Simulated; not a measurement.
A made-up structure of CH$_{5}$BOSi, singlet:

| atom | x (Å) | y (Å) | z (Å) |
| --- | --- | --- | --- |
| C1 | -0.2149 | 0.5393 | -1.2561 |
| B2 | 0.5129 | -0.3317 | 1.6808 |
| Si3 | -0.4623 | -0.4363 | -0.0798 |
| O4 | 0.0900 | 0.6188 | 2.7614 |
| H5 | 0.5184 | 0.0040 | -1.8866 |
| H6 | 0.2399 | 1.4971 | -1.0009 |
| H7 | -1.0875 | 0.6925 | -1.8945 |
| H8 | -1.4016 | -1.4906 | -0.2302 |
| H9 | 1.3975 | -1.0527 | 1.8222 |

It is relaxed with PBE-D4/def2-SVP and then PBE0-D4/def2-TZVP. Atoms count as bonded within 1.22 times the sum of their covalent radii (H–H: 0.88 Å). The end point is not checked to be a true minimum.

Q: Does its bonding change? (A judgement: the text doesn't fix the answer.)

A: By the calculation: Yes. Formed: Si3–O4; broken: none.

Where it ends: The first stage lowers the energy by 4.61 eV in 22 steps. It ends as CH₅BOSi ([CH3][SiH]1[BH][O]1):
```
atom    x (Å)    y (Å)    z (Å)
  C1  -0.1627   0.6190  -1.2964
  B2   0.7357  -0.5538   1.7100
 Si3  -0.2832  -0.5901   0.1105
  O4  -0.3867   0.1852   1.6764
  H5   0.0339   0.0867  -2.2311
  H6   0.6447   1.3345  -1.1338
  H7  -1.1015   1.1666  -1.4148
  H8  -1.4288  -1.5151  -0.0809
  H9   1.5412  -0.6926   2.5761
```

Labels in which every atom is bracketed show which atoms are joined, not bond orders.

For scale, one of the runs: PBE0-D4/def2-TZVP relaxation, 160 basis functions, launched by `dft run in.yaml --threads 2 --pin off --events-out ev --progress --plain --max-ram 4352MiB`. The run took about 25 s on 2 CPU threads of an Arm Neoverse V2 (shared host).
